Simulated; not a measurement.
Compare A (`CO[SiH](O)S`) with its isomer B (`O[SiH2]OCS`).

Gas-phase electronic energies from the program, PBE0-D4/def2-TZVP geometries. CCSD(T)/CBS is the MP2 limit (def2-TZVPP, def2-QZVPP) plus CCSD(T) − MP2 in def2-TZVPP, frozen cores. DFT in def2-TZVPP. B3LYP here is the variant with VWN-RPA as its local correlation; programs differ in this. Each species was taken in one conformer, which may not be the lowest.

A:

Z-matrix (Å, degrees):
```
C
O 1 1.411
H 1 1.091 2 108.1
H 1 1.095 2 111.4 3 119.2
H 1 1.095 2 111.1 3 -119.4
Si 2 1.636 1 124.1 3 178.7
S 6 2.124 2 113.6 1 -59.7
O 6 1.632 2 105.5 1 179.8
H 6 1.482 2 110.4 1 57.2
H 7 1.345 6 93.6 2 -64.3
H 8 0.960 6 115.7 2 -22.2
```

B:

Z-matrix (Å, degrees):
```
Si
O 1 1.655
O 1 1.635 2 113.5
H 1 1.489 2 106.7 3 -122.7
H 1 1.474 2 106.1 3 116.5
C 2 1.389 1 123.0 3 82.8
H 3 0.961 1 114.9 2 -59.9
S 6 1.822 2 114.9 1 -58.3
H 6 1.090 2 108.5 1 179.8
H 6 1.096 2 112.0 1 59.8
H 8 1.343 6 96.2 2 -66.7
```

Which is lower in electronic energy at CCSD(T)/CBS, and by how much? (Best estimate.)

The program gave: A, by 103.4 kJ/mol.

Give E(B) − E(A) in kJ/mol with B3LYP, MP2/def2-TZVPP, B3LYP-D4, B2PLYP, HF/def2-TZVPP, r2SCAN-D4, CCSD(T)/def2-TZVPP. (Best estimate.)

The calculation gave: B3LYP 101.5, MP2/def2-TZVPP 104.1, B3LYP-D4 99.9, B2PLYP 102.5, HF/def2-TZVPP 109.3, r2SCAN-D4 103.8, CCSD(T)/def2-TZVPP 101.4. None reverses the order clearly.

Largest T1 diagnostic: 0.012.

In def2-TZVPP, CCSD(T) changes the Hartree–Fock value by −7.8 kJ/mol (the triples alone add −2.1 kJ/mol) and MP2 changes it by −5.2 kJ/mol. From PBE to PBE0 (25 % exact exchange), in def2-TZVPP and without D4, E(B) − E(A) moves by +4.9 kJ/mol.

Wall-clock times of runs on species here (11 atoms): PBE0-D4/def2-TZVPP single point (2 runs), 3.5 to 3.6 s each; B3LYP-D4/def2-TZVPP single point (2 runs), 5.5 to 6 s each; r2SCAN-D4/def2-TZVPP single point (2 runs), 5.5 to 6 s each; MP2/def2-QZVPP single point (2 runs), 23 to 25 s each; PBE0-D4/def2-TZVP relaxation (2 runs), 45 s to 2.1 min each; CCSD(T)/def2-TZVPP single point (2 runs), 3.1 to 3.3 min each. They ran on 4 threads of Arm Neoverse V1 or Arm Neoverse V2. The hosts were shared, so the times are rough. The program was a development build.
